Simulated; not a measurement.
Fr16+, 71 electrons, occupied as [Xe] 4f14 5d3 (the NIST ground configuration).

All-electron calculation, Dirac Kohn-Sham, AM05, spin-unpolarised, spherical densities, point nucleus; open shells fill j = l - 1/2 first. Program: a radial shooting solver on a logarithmic mesh with Libxc functionals.

Energy parts (hartree):
total: -24233.3369
kinetic: 28925.4623
electron-nucleus: -61097.3281
Hartree: 8347.5048
exchange-correlation: -408.9760

Orbitals (lengths in bohr, moments of r in powers of bohr; <r^-3> diverges for s and p1/2):
orbital,occ.,eigenvalue (hartree),<r^-3>,<r^4>,<r^2>,small-component weight
1s1/2,2,-3728.626,-,2.623e-07,0.0003055,1.12e-01
2s1/2,2,-691.0815,-,0.00003660,0.004543,2.61e-02
2p1/2,2,-665.5718,-,0.00002128,0.003166,2.62e-02
2p3/2,4,-558.7373,28850,0.00003695,0.004339,2.26e-02
3s1/2,2,-179.1018,-,0.001309,0.02938,8.88e-03
3p1/2,2,-167.5559,-,0.001122,0.02654,8.83e-03
3p3/2,4,-143.2951,6989,0.001680,0.03276,7.78e-03
3d3/2,4,-124.6766,1237,0.001079,0.02475,7.68e-03
3d5/2,6,-119.6157,981.7,0.001215,0.02642,7.40e-03
4s1/2,2,-51.88030,-,0.02734,0.1380,3.16e-03
4p1/2,2,-46.77532,-,0.02824,0.1386,3.06e-03
4p3/2,4,-40.59819,1793,0.04102,0.1675,2.65e-03
4d3/2,4,-32.36534,294.1,0.04443,0.1693,2.45e-03
4d5/2,6,-31.21078,227.6,0.04937,0.1787,2.35e-03
4f5/2,6,-20.42554,54.03,0.05735,0.1782,2.02e-03
4f7/2,8,-20.13876,50.94,0.06032,0.1830,1.98e-03
5s1/2,2,-18.88605,-,0.4721,0.5847,1.02e-03
5p1/2,2,-16.92395,-,0.5581,0.6323,9.47e-04
5p3/2,4,-15.40671,447.8,0.7671,0.7436,8.36e-04
5d3/2,3,-12.40530,65.51,1.115,0.8870,7.04e-04
5d5/2,0,-12.14914,51.15,1.209,0.9243,6.82e-04

The highest occupied level is 5d3/2 at -337.57 eV. For comparison, the ionisation energy in NIST's Atomic Spectra Database is 349 eV (theoretical). In exact Kohn-Sham theory the highest level is minus the ionisation energy, but local and semilocal functionals leave it too shallow, through self-interaction and a potential that decays too fast; potentials with the right tail come closer. The density falls to 0.001 e/bohr^3 at r = 1.94 bohr. Summed over all electrons, <r^2> = 14.11 bohr^2, which gives a Langevin (diamagnetic) susceptibility term of -11.2 x 10^-6 cm^3/mol.

Beside tabulated values, note that spin-unpolarised runs miss the spin-polarisation part of the exchange energy of open shells.

Cost: the calculation behind this took 0.19 s of wall time on one thread (processor not recorded).
